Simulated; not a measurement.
`BSC(=C)[SiH3]` + `[CH3][Al]([OH])[SiH3]` → `[CH3][Al]([SiH3])[O][SiH3]` + `BSC=C`  (ligand exchange at the Si–C bond)

Gas-phase electronic energies from the program, PBE0-D4/def2-TZVP geometries. CCSD(T)/CBS is the MP2 limit (def2-TZVPP, def2-QZVPP) plus CCSD(T) − MP2 in def2-TZVPP, frozen cores. Each species was taken in one conformer, which may not be the lowest.

| species | HF/def2-QZVPP energy (Eh) |
| --- | --- |
| `BSC(=C)[SiH3]` | -791.02892 |
| `[CH3][Al]([OH])[SiH3]` | -647.80810 |
| `[CH3][Al]([SiH3])[O][SiH3]` | -937.97640 |
| `BSC=C` | -500.91489 |

Task: Work out ΔE.

Result: ΔE = (-937.97640) + (-500.91489) − (-791.02892) − (-647.80810) = -0.05427 Eh = -1.48 eV. CCSD(T)/CBS gives -1.10 eV.

Largest T1 diagnostic among the species: 0.014.

The D4 term adds +0.07 eV with B3LYP and +0.04 eV with PBE0; it sums over pairs of atoms, weighted by their polarisabilities, and B3LYP, whose exchange is more repulsive, gets the larger term. From PBE to PBE0 (25 % exact exchange), in def2-TZVPP and without D4, ΔE moves by −0.07 eV.

B3LYP here is the variant with VWN-RPA as its local correlation; programs differ in this.

Wall times of runs on species here (9 to 14 atoms): PBE0-D4/def2-TZVPP single point (4 runs), 2.6 to 4.7 s each; CCSD(T)/def2-TZVPP single point (4 runs), 49 s to 8.2 min each. They ran on 2 to 4 threads of various AMD EPYC, Arm Neoverse and Intel Xeon processors. The hosts were shared with other jobs. The program was a development build.
